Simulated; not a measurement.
Spin states of H2OSi ([SiH2]=O). Each multiplicity (1, 3) was relaxed separately, from its own PBE0/def2-TZVP geometry; that of the singlet:

```xyz
4

Si     0.0338    -0.0141     0.0043
O      1.4242    -0.5912     0.1812
H     -0.2520     1.2689    -0.6881
H     -1.2059    -0.6637     0.5026
```

Charge 0. Energies are electronic, without zero-point terms. Only these multiplicities were tried. The multiplicity alone is fixed; the spatial state is the one that the search reached.

Task: Which multiplicity is lowest with frozen-core CCSD(T)/def2-TZVP (unrestricted), and by how much?

Result: Singlet < triplet. The singlet lies lowest; the triplet follows 61.6 kcal/mol above it.

| state | ΔE (kcal/mol) | <S²> of the reference | point group | bonding | Hessian |
|---|---|---|---|---|---|
| singlet | 0.0 | 0.00 | C2v | same bonds | minimum |
| triplet | 61.6 | 2.01 | Cs | same bonds | minimum |

- singlet: Bonds (Å): Si1–O2 1.526, Si1–H3 1.480, Si1–H4 1.480; angles (°): O2–Si1–H3 124.2, O2–Si1–H4 124.2, H3–Si1–H4 111.6.
- triplet: Distances (Å): Si1–O2 1.673, Si1–H3 1.494, Si1–H4 1.494; angles (°): O2–Si1–H3 104.8, O2–Si1–H4 104.8, H3–Si1–H4 111.2.

singlet: The T1 diagnostic is 0.022, a warning sign for a single-reference method.
